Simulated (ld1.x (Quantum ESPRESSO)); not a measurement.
## Scattering properties, PAW potential for Si (Z = 14)

```json
{
 "Element": "Si (Z = 14)",
 "Generator": "ld1.x (Quantum ESPRESSO) 7.5",
 "Type": "PAW",
 "Functional": "LDA (PZ)",
 "Relativity": "fully relativistic",
 "Frozen core": "[Ne]",
 "Valence charge": "4",
 "Reference configuration": "3s2 3p1 (charge +1)",
 "Partial waves": "3s (bound): rcut 1.80, rcutus 1.95 bohr; 3s channel at -0.9 Ry: rcut 1.80, rcutus 1.95 bohr; 3p (bound): rcut 1.45, rcutus 1.65 bohr; 3p channel at 0.05 Ry: rcut 1.45, rcutus 1.65 bohr; 3d channel at 0.5 Ry: rcut 1.10, rcutus 1.55 bohr; 3d channel at 2.7 Ry: rcut 1.10, rcutus 1.55 bohr",
 "Local potential": "all-electron potential smoothed inside 1.70 bohr (lloc = -1)",
 "Core correction": "a·sin(br)/r model core, default radius (ld1.x builds one for every PAW set, though the input has nlcc=.false.)",
 "Augmentation charge": "PSQ, inside the norm-conserving radii"
}
```

Open shells are filled in proportion to 2j + 1 (rel_dist='average').

The phase is arctan(r·u′/u) with u = r·R(r), unwrapped; energies in Ry, scanned from -3 to 5 Ry. A pole is an energy at which the radial function vanishes at the test radius. The pseudo phase is shifted by a multiple of π to meet the all-electron one at the reference energy, and phase errors are pseudo minus all-electron; the curves can meet again beyond the range given. Levels narrower than the energy grid can be missing from the lists of poles.

```csv
channel,radius (bohr),reference energy (Ry),"poles, all-electron","poles, pseudo",unbroken range about the reference energy with phases within 0.05 rad,phase error 1 Ry above the reference energy (rad)
s,2.15,-1.40,0.64,0.63,below 3.8,-0.000
p1/2,2.15,-0.87,1.56,1.55,below 4.1,+0.000
p3/2,2.15,-0.86,1.58,1.57,below 4.1,-0.000
d3/2,2.15,0.50,2.37,2.37,the whole range,+0.000
d5/2,2.15,0.50,2.37,2.37,the whole range,+0.000
```

The ghost test of this file was not conclusive.

Phases in the d5/2 channel:

```
E (Ry)  all-electron  pseudo
 -3.00         1.280   1.281
 -2.52         1.250   1.250
 -2.04         1.208   1.208
 -1.56         1.148   1.148
 -1.08         1.049   1.049
 -0.60         0.864   0.864
 -0.12         0.437   0.437
  0.36        -0.434  -0.434
  0.84        -1.069  -1.069
  1.32        -1.336  -1.336
  1.80        -1.472  -1.472
  2.28        -1.558  -1.558
  2.76        -1.624  -1.624
  3.24        -1.683  -1.683
  3.72        -1.745  -1.745
  4.20        -1.823  -1.823
  4.68        -1.938  -1.938
```

Run time: the calculation behind this needed 1.7 s on one thread (processor not recorded).
